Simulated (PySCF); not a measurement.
A species of formula [C8H7O3]- has this rotational fingerprint, computed with PBE0-D3(BJ)/def2-SVP geometry optimisation, gas phase (PySCF):

* Rotational constants: A = 3192, B = 421.3, C = 375.0 MHz
* Dipole components (about the centre of mass): |μa| = 0.45 D, |μb| = 1.95 D, |μc| = 1.29 D
* Inertial defect: -10.18 u·Å²
* κ: -0.97

**Question.** Which structure is it? (One computed conformer of each.)
A. `[O:1]=[CH:2]\[CH:3]=[CH:4]/[CH:5]=[CH:6]/[CH:7]=[C:8](/[O-:9])[CH:10]=[O:11]` (charge -1) with O1–C2–C3–C4 180°, C3–C4–C5–C6 180°, C5–C6–C7–C8 180°, C7–C8–C10–O11 -2°
B. `[O:1]=[CH:2]/[CH:3]=[C:4]([CH:5]=[O:6])/[CH:7]=[CH:8]\[CH:9]=[CH:10]\[O-:11]` (charge -1) with O1–C2–C3–C4 -179°, C3–C4–C5–O6 -37°, C3–C4–C7–C8 172°, C7–C8–C9–C10 178°

**Answer.** B. It is O=C/C=C(C=O)/C=C\C=C\[O-], a near-prolate asymmetric top, point group C1. The candidates at the same level (rigid rotor, commonest isotopes):

| SMILES | A (MHz) | B (MHz) | C (MHz) | μa (D) | μb (D) | μc (D) | Δ (u·Å²) | point group | rotor |
| --- | --- | --- | --- | --- | --- | --- | --- | --- | --- |
| O=C\C=C/C=C/C=C(/[O-])C=O | 3373 | 336.6 | 306.0 | 2.20 | 1.66 | 0.04 | -0.01 | – | near-prolate asymmetric top |
| O=C/C=C(C=O)/C=C\C=C\[O-] | 3192 | 421.3 | 375.0 | 0.45 | 1.95 | 1.29 | -10.18 | C1 | near-prolate asymmetric top |

`O=C\C=C/C=C/C=C(/[O-])C=O` has B 20 % too low. No structure here is proved a minimum.

Time and hardware: of two timed runs behind this (PBE0-D3(BJ)/def2-SVP geometry optimisation; inputs of 18 atoms), the shorter took 2.9 min of wall time and the longer 3.3 min, on one thread of AMD EPYC 9R14 or Arm Neoverse V2. The hosts were shared with other jobs.
